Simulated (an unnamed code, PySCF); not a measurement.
Energy difference 3 R1 → P1, each structure at its B3LYP-D3(BJ)/def2-TZVP stationary point, reached from a drawn start (curvature not checked).
R1: BHO2 (SMILES O=BO), charge 0, multiplicity 1.
P1: B3H3O6 (SMILES OB1OB(O)OB(O)O1), charge 0, multiplicity 1.

P less R. No zero-point or thermal terms. One arrangement of each flexible species, with no search for the lowest.

Correlated levels freeze the cores.

Run with the unnamed code; PySCF for the D3/D4 terms. Each number belongs to the level named beside it.

```
level                    reaction energy (kJ/mol)
-----------------------  ------------------------
BLYP-D3(BJ)/def2-TZVPP                     -540.2
B97M-V/def2-TZVPP                          -634.1
B3LYP-D3(BJ)/def2-TZVPP                    -600.5
PBE0-D3(BJ)/def2-TZVPP                     -651.3
BHLYP-D4/def2-TZVPP                        -669.8
wB97M-V/def2-TZVPP                         -637.2
MP2/cc-pVDZ                                -598.4
SCS-MP2/cc-pVQZ                            -601.5
CCSD(T)/cc-pVDZ                        (withheld)
```

**Question.** Fill in the missing entries.

**Answer.** 
- CCSD(T)/cc-pVDZ, reaction energy (kJ/mol): -609.6
